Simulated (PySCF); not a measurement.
A GIAO shielding run with PySCF 2.14 (density fitting, non-relativistic, gas phase) on SMILES C#CCN(C)/N=C(\C)CC, C8H14N2:

```
$ OMP_NUM_THREADS=1 python probes_run.py task.json out

{"job": {"kind": "nmr", "xc": "PBE0", "basis": "pcSseg-1"}, "charge": 0, "multiplicity": 1}
C      2.489421    -0.015084    -2.028248
C      2.336546    -0.393326    -0.902457
C      2.062613    -0.770008     0.474610
N      1.192772     0.179063     1.163681
C      1.861988     1.390917     1.585197
N     -0.104661     0.375152     0.923813
C     -0.952883    -0.331916     0.303022
C     -0.768089    -1.622154    -0.462595
C     -2.363606     0.202212     0.345828
C     -2.784437     0.802653    -0.995961
H      2.649121     0.287740    -3.020105
H      1.614424    -1.765017     0.506846
H      3.003875    -0.801239     1.034256
H      2.326246     1.920602     0.744556
H      2.633017     1.146745     2.318620
H      1.120444     2.039574     2.044406
H     -1.683860    -1.867961    -0.993951
H      0.038793    -1.542521    -1.189731
H     -0.549866    -2.446355     0.218226
H     -3.048932    -0.606460     0.613291
H     -2.417459     0.972311     1.115446
H     -2.738615     0.060122    -1.789791
H     -3.803680     1.178547    -0.937456
H     -2.124906     1.626166    -1.259060
```

Hardware: 1 thread of an Arm Neoverse V1, shared host. The job also computes population analyses, field gradients.

Q: How large is the calculation?

A: 76 electrons, 240 basis functions and 1228 auxiliary functions.

Q: How long does it take, and how much memory does it need?

A: 68 s of wall time, with 14 SCF cycles and 5 response iterations; peak memory 1.1 GiB. Times on a shared host scatter by some tens of per cent.
